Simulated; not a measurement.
Reactions of `CC1=CB1`.

Isolated molecules relaxed with PBE0-D4/def2-TZVP; ΔE leaves out vibrations. CBS: MP2 limit from def2 TZ/QZ plus the TZ coupled-cluster correction, frozen cores. This one scheme is used for every species, atoms too. No spin–orbit coupling; open shells (•) take unrestricted orbitals. Spin–orbit coupling would lower the free atoms: a little for B, C. Each species was taken in one conformer, which may not be the lowest.

Order these by ΔE at CCSD(T)/CBS, lowest first. (Estimate.)
A. `CC1=CB1` + `OB([SiH3])Cl` → `COB([SiH3])Cl` + `B1C=C1`
B. `CC1=CB1` → `BCC#C`
C. `CC1=CB1` → B• + 3 C• + 5 H•
D. `CC1=CB1` + H₂ → `B1C=C1` + CH₄
E. `CC1=CB1` → `BC#CC`
F. `CC1=CB1` → `B1C=C1` + `[CH2]` (triplet)
G. `CC1=CB1` + `FCS` → `CSCF` + `B1C=C1`
H. `CC1=CB1` → `CB1C=C1`

D (-11.3 kcal/mol), H (-5.9 kcal/mol), G (+5.0 kcal/mol), E (+7.5 kcal/mol), A (+17.0 kcal/mol), B (+21.5 kcal/mol), F (+108.9 kcal/mol), C (+892.2 kcal/mol).

Largest T1 diagnostic: 0.014, for B•.

Wall-clock times of runs on species here: PBE0-D4/def2-TZVP vibrational analysis (11 runs), 0.15 s to 2.3 min each. They ran on 2 threads of various AMD EPYC, Arm Neoverse and Intel Xeon processors (where recorded). Some shared hosts; development build.
